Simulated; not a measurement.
Reactions of CH$_{5}$BOSSi, SMILES `O=CSB[SiH3]`.

Gas-phase electronic energies from the program, PBE0-D4/def2-TZVP geometries. CCSD(T)/CBS is the MP2 limit (def2-TZVPP, def2-QZVPP) plus CCSD(T) − MP2 in def2-TZVPP, frozen cores. This one scheme is used for every species. Double bonds are as drawn, so ΔE can hold a change between cis and trans. DFT in def2-TZVPP. B3LYP here is the variant with VWN-RPA as its local correlation; programs differ in this. One conformer a species, not always the lowest.

```
                                                             reaction  B2PLYP (eV)  B3LYP-D4 (eV)  ωB97X-V (eV)  r2SCAN-D4 (eV)  CCSD(T)/CBS(def2) (eV)
                                   `O=CSB[SiH3]` → `BSC=O` + `[SiH2]`         2.18           2.22          2.36            2.50                    2.26
          `O=CSB[SiH3]` + `OC[SiH2]Cl` → `[SiH3]OC[SiH2]Cl` + `BSC=O`        -1.15          -1.09         -1.08           -1.01                   -1.08
                                       `O=CSB[SiH3]` → `SB1OC[SiH2]1`        -1.09          -1.03         -1.22           -1.10                   -1.20
                    `O=CSB[SiH3]` + `B1CN1` → `[SiH3]N1BC1` + `BSC=O`        -0.97          -0.92         -0.90           -0.87                   -0.92
                `O=CSB[SiH3]` + `CC[Si]O` → `CC[Si]O[SiH3]` + `BSC=O`        -1.19          -1.18         -1.13           -1.06                   -1.15
                                  `O=CSB[SiH3]` + H₂ → `BSC=O` + SiH₄        -0.49          -0.41         -0.43           -0.34                   -0.39
                        `O=CSB[SiH3]` + `CCS` → `CCS[SiH3]` + `BSC=O`        -0.77          -0.73         -0.74           -0.73                   -0.75
                    `O=CSB[SiH3]` + `C=CCO` → `OCB[SiH3]` + `C=CSC=O`         0.96           0.93          0.95            0.91                    1.02
            `O=CSB[SiH3]` + `OCS[SiH3]` → `[SiH3]OCS[SiH3]` + `BSC=O`        -1.09          -1.06         -1.04           -0.96                   -1.04
`O=CSB[SiH3]` + `C/C=[CH]/[AlH2]` → `[AlH2]/[CH]=C/B[SiH3]` + `CSC=O`         0.84           0.83          0.84            0.87                    0.86
```

Largest T1 diagnostic: 0.018, for `BSC=O`.

Wall times of runs on species here (2 to 13 atoms): PBE0-D4/def2-TZVPP single point (22 runs), 0.05 to 7.5 s each; r2SCAN-D4/def2-TZVPP single point (22 runs), 0.2 to 9 s each; wB97X-V/def2-TZVPP single point (22 runs), 0.15 to 16 s each; MP2/def2-QZVPP single point (17 runs), 9.5 to 39 s each; PBE0-D4/def2-TZVP relaxation (22 runs), 0.15 s to 2.7 min each; PBE0-D4/def2-TZVP vibrational analysis (18 runs), 0.15 s to 6.6 min each. They ran on 2 to 4 threads of various AMD EPYC, Arm Neoverse and Intel Xeon processors (where recorded). Some hosts were shared, and the program was a development build.
